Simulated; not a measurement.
Cost and result up the ladder for cis-PdBr2(CNMe)2 (C4H6Br2N2Pd) (15 atoms). Charge 0, multiplicity 1. Geometry: B3LYP-D4/def2-SVP.

Cartesian coordinates in Å:
```
Br -2.6776 -1.9971 -1.8408
Br 0.5827 -1.5974 -3.4178
C 1.2035 -0.0591 -0.9792
C 3.5745 0.9322 -0.8397
C -1.4632 -0.3940 0.3135
C -2.9809 0.0893 2.3347
N 2.2559 0.4210 -0.8406
N -2.0826 -0.1297 1.2643
Pd -0.5230 -0.9003 -1.3183
H 4.0722 0.6597 -1.7828
H 4.1400 0.5101 0.0044
H 3.5524 2.0280 -0.7439
H -3.9503 -0.3748 2.0977
H -3.1231 1.1689 2.4911
H -2.5806 -0.3567 3.2574
```

The program on 4 threads of Arm Neoverse V1 on a shared host. Times are rough, and most runs start from the orbitals of an earlier one. PBE0-D4/def2-TZVP serves as the yardstick here, not as an exact answer. Differences are given only for rows in sets of like size (and for xTB, whose basis is part of the method), since another set adds its own error. Binding counts from free atoms at the same level (Br doublet, C triplet, N quartet, Pd singlet, H doublet; other spins of the atoms weren't run), without zero-point energy or a counterpoise term.

In the def2 sets Pd takes a core potential, while STO-3G treats all electrons; there is no spin–orbit coupling. LC-ωPBE has ω = 0.4 bohr⁻¹. Correlated methods freeze 24 core orbitals; core or outer-core shells of Br, Pd are correlated, in sets that lack core-valence functions. The rows differ in basis, and correlated rows in double-zeta sets carry the largest basis error. No other spin state of charge 0 was run. Another isomer (singlet) lies 0.23 eV lower at PBE0-D4/def2-TZVP; other spin states weren't run for this one.

Correlated methods converge slowly with the basis, most of all in double-zeta sets.

```tsv
level	functions	wall time	binding energy per atom (eV)	difference from PBE0-D4/def2-TZVP (eV)	remarks
HF/STO-3G	99	1.9 s	3.37	–	–
PBE-D4/def2-SVP	209	4.2 s	4.22	–	–
PBE0-D4/def2-SVP	209	8 s	4.06	–	–
MP2/def2-SVP	209	8.5 s	3.89	–	test for broken spin undecided
PBE-D4/def2-TZVP (with forces)	358	10 s	4.18	0.16	–
LC-ωPBE/def2-TZVP	358	12 s	3.95	-0.07	–
r2SCAN-D4/def2-TZVP	358	16 s	4.05	0.03	–
PBE0-D4/def2-TZVP	358	21 s	4.02	0.00	–
BHLYP-D4/def2-TZVP	358	31 s	3.79	-0.23	–
B97M-V/def2-TZVP	358	39 s	4.00	-0.03	–
```
